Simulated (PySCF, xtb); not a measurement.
Al(H)2(Me)(OH2) (CH₇AlO), SMILES O.[CH3][AlH2] (of its parts, which are bonded in the computed structure), neutral, multiplicity 1.

Harmonic wavenumbers (cm⁻¹) from xtb with GFN2-xTB at its own minimum, in rising order: 54, 105, 131, 212, 299, 309, 352, 482, 512, 597, 604, 756, 789, 1337, 1380, 1474, 1480, 1608, 1682, 2904, 2907, 2925, 3487, 3500.

Q: What does B3LYP-D3(BJ)/def2-SVP (PySCF) give at its own minimum? (The exact figures need the calculation; the answer reports its results.)

A: 83, 100, 147, 328, 369, 401, 430, 579, 634, 697, 755, 767, 804, 1217, 1432, 1433, 1602, 1836, 1852, 3005, 3083, 3093, 3773, 3864. Paired by order, the mean absolute difference is 114 cm⁻¹ and the zero-point energies are 42.7 and 46.2 kcal/mol.
